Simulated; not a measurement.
Cartesian coordinates (Å):
```xyz
66

Ga    -0.7959     2.1238    -0.9059
As    -2.1570     0.6591     0.5550
As     0.7256     0.7256    -2.1855
As     0.7403     3.5476     0.5999
Ga    -3.7260    -0.8221    -0.8478
Ga    -0.7728    -0.7728    -3.6703
Ga    -0.7713    -0.7713     1.9384
Ga     2.1238    -0.7959    -0.9059
Ga     2.0805     2.0805    -3.7597
Ga     2.1700     2.1700     2.0059
Ga     2.1152     5.0430    -0.8103
As    -2.1654    -2.1654    -2.1481
As     0.6591    -2.1570     0.5550
As     0.7107     0.7107     3.3693
As     3.5476     0.7403     0.5999
As     3.5144     3.5144    -2.1172
Ga    -0.8221    -3.7260    -0.8478
Ga     5.0430     2.1152    -0.8103
As    -5.0247    -2.2806     0.6668
As    -2.1719    -2.1719     3.3913
As     3.6021     3.6021     3.4916
As     3.6310     6.3029     0.8232
Ga    -3.6181    -3.6181    -3.6546
Ga    -3.7729    -3.7729     2.1458
Ga     5.1958     5.1958     2.4009
As    -2.2806    -5.0247     0.6668
As     6.3029     3.6310     0.8232
Ga    -6.6734    -3.7061    -0.6824
As    -4.9365    -4.9365    -1.9763
Ga    -3.7061    -6.6734    -0.6824
H     -1.6389     3.2245    -1.6590
H     -2.8718     1.5592     1.5704
H      0.0155     4.4551     1.6013
H     -4.6229     0.2358    -1.6038
H      0.2964    -1.6871    -4.3954
H     -1.6871     0.2964    -4.3954
H      3.2245    -1.6389    -1.6590
H      3.1979     1.2064    -4.4525
H      1.2064     3.1979    -4.4525
H      1.3260     6.1794    -1.5612
H      1.5592    -2.8718     1.5704
H     -0.0433     1.5864     4.3681
H      1.5864    -0.0433     4.3681
H      4.4551     0.0155     1.6013
H      4.4672     4.4672    -2.8479
H      0.2358    -4.6229    -1.6038
H      6.1794     1.3260    -1.5612
H     -5.7906    -1.3537     1.6143
H     -2.8241    -1.2046     4.3814
H     -1.2046    -2.8241     4.3814
H      2.7476     4.3722     4.4942
H      4.3722     2.7476     4.4942
H      2.8541     7.3222     1.6542
H      4.5067     7.3084     0.0786
H     -2.6115    -4.5865    -4.4013
H     -4.5865    -2.6115    -4.4013
H     -4.5176    -4.5176     3.3199
H      6.0654     6.0654     3.3762
H     -1.3537    -5.7906     1.6143
H      7.3222     2.8541     1.6542
H      7.3084     4.5067     0.0786
H     -7.4499    -2.6616    -1.5831
H     -7.3812    -4.6315     0.3911
H     -5.8158    -5.8158    -2.8709
H     -2.6616    -7.4499    -1.5831
H     -4.6315    -7.3812     0.3911
```
Charge 0, multiplicity 1.

Problem. Estimate the LUMO, dipole moment, HOMO–LUMO gap, vertical ionisation energy (Delta-SCF), total energy, vertical electron affinity (Delta-SCF) and HOMO that PBE-D3(BJ)/def2-SVP returns for this input.

Solution. 
The LUMO is -3.08 eV, the dipole moment comes out as 33.16 D and the HOMO–LUMO gap comes out as 1.84 eV. The vertical ionisation energy (Delta-SCF) is 6.37 eV. The total energy is -62416.2369 Ha. The vertical electron affinity (Delta-SCF) is 1.73 eV and the HOMO comes out as -4.92 eV.
